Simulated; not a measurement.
Reactions of `[OH][AlH][CH2][GaH2]`.

Gas-phase electronic energies from the program, PBE0-D4/def2-TZVP geometries. CCSD(T)/CBS adds triple-zeta CCSD(T) − MP2 to the extrapolated MP2 energy (def2 sets, frozen cores). This one scheme is used for every species, atoms too. For atomizations the MP2-based limit and the directly extrapolated one differ by several kJ/mol either way, and by 10 to 25 for some Ge, Se and Sn compounds, so smaller differences from it don't rank the levels. DFT in def2-TZVPP. No spin–orbit coupling; open shells (•) take unrestricted orbitals. Spin–orbit coupling would lower the free atoms: a little for Al, C, O; clearly for Ga. def2 core potentials past Kr. Bonds to Ga, Ge, Te are less sure, by a few kJ/mol each and by 10 to 20 or more in all where they break to atoms, as the def2 sets lack core-valence functions. Scalar relativity is left out up to krypton. One conformer a species, not always the lowest. Close contacts that the SMILES don't draw, and that count in the energies: Ga···O 2.25 Å in `[OH][AlH][CH2][GaH2]`; H···Ga 1.98 Å in `[SiH3]B[S][GaH2]`; Ga···S 2.62 Å in `S[CH2][GaH2]`.

| reaction | CCSD(T)/CBS(def2) (eV) |
| --- | --- |
| `[OH][AlH][CH2][GaH2]` + CH₃OH → `CO[CH2][AlH][OH]` + `[GaH3]` | 1.50 |
| `[OH][AlH][CH2][GaH2]` → Al• + C• + Ga• + 6 H• + O• | 33.29 |
| `[OH][AlH][CH2][GaH2]` + `OCF` → `[OH][AlH][O]CF` + `[CH3][GaH2]` | -1.05 |
| `[OH][AlH][CH2][GaH2]` + `BBC` → `CB[BH][GaH2]` + `[CH3][AlH][OH]` | ? |
| `[OH][AlH][CH2][GaH2]` + `[SiH3]BS` → `[SiH3]B[S][GaH2]` + `[CH3][AlH][OH]` | -0.68 |
| `[OH][AlH][CH2][GaH2]` + `[GeH3][TeH]` → `[GaH2][Te][GeH3]` + `[CH3][AlH][OH]` | ? |
| `[OH][AlH][CH2][GaH2]` + `NCO[SiH2]F` → `[OH][AlH][CH2]O[SiH2]F` + `N[CH2][GaH2]` | ? |
| `[OH][AlH][CH2][GaH2]` + H₂S → `S[CH2][GaH2]` + `[OH][AlH2]` | 0.90 |
| `[OH][AlH][CH2][GaH2]` + HCl → `[OH][AlH][Cl]` + `[CH3][GaH2]` | -1.32 |
| `[OH][AlH][CH2][GaH2]` + `C#C[SiH3]` → `C#C[SiH2][GaH2]` + `[CH3][AlH][OH]` | 0.18 |

**Question.** Fill in the missing values. (Estimate.)

**Answer.** The calculation gave: `[OH][AlH][CH2][GaH2]` + `BBC` → `CB[BH][GaH2]` + `[CH3][AlH][OH]`: +0.19 eV; `[OH][AlH][CH2][GaH2]` + `[GeH3][TeH]` → `[GaH2][Te][GeH3]` + `[CH3][AlH][OH]`: -1.03 eV; `[OH][AlH][CH2][GaH2]` + `NCO[SiH2]F` → `[OH][AlH][CH2]O[SiH2]F` + `N[CH2][GaH2]`: +1.28 eV.

Largest T1 diagnostic: 0.018, for Al•.

Wall times of runs on species here (2 to 12 atoms): PBE0-D4/def2-TZVPP single point (24 runs), 0.2 to 5.5 s each on 2 to 4 threads, plus one NVIDIA H100 GPU for one of the runs; PBE0-D4/def2-TZVP relaxation (24 runs), 0.6 s to 3.5 min each on 2 to 4 threads, plus one NVIDIA H100 GPU for one of the runs; CCSD(T)/def2-TZVPP single point (24 runs), 0.25 s to 2.8 min each on 2 to 4 threads, plus one NVIDIA H100 GPU for one of the runs; PBE0-D4/def2-TZVP vibrational analysis (23 runs), 1.5 s to 3.6 min each on 2 to 4 threads. They ran on various AMD EPYC, Arm Neoverse and Intel Xeon processors (where recorded). Some hosts and some GPUs were shared with other jobs. The program was a development build.
